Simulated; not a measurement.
Final energies of [C3H9O2Si]+ in kcal/mol relative to the state "singlet", each level at its own relaxed geometry (unnamed code in def2-TZVP; open shells unrestricted; singlets unrestricted at PBE, unrestricted at r2SCAN). These are local relaxations, not a global search.

The multiplicity alone is fixed; the levels may sit in different spatial states of the open shells.

The structure taken as zero, at r2SCAN/def2-TZVP:

```xyz
15

C     -2.2095    -0.9858     0.3514
O     -0.7850    -0.8145     0.1291
Si     0.1787     0.4169    -0.0321
C     -0.3501     2.1514     0.0320
O      1.6976     0.1100    -0.2637
C      2.4790    -1.1130    -0.3716
H     -2.7089    -0.0196     0.4220
H     -2.5986    -1.5578    -0.4875
H     -2.3247    -1.5451     1.2767
H      0.5090     2.8075    -0.1143
H     -1.0949     2.3466    -0.7452
H     -0.8129     2.3675     0.9995
H      3.2274    -1.0807     0.4164
H      2.9564    -1.0980    -1.3483
H      1.8365    -1.9852    -0.2644
```
Charge +1, spin multiplicity 1.

| state | ends at r2SCAN as | PBE | r2SCAN |
|---|---|---|---|
| triplet | bonds of the start (C1) | 73.5 | 76.0 |
| singlet | bonds of the start (Cs) | 0.0 | 0.0 |
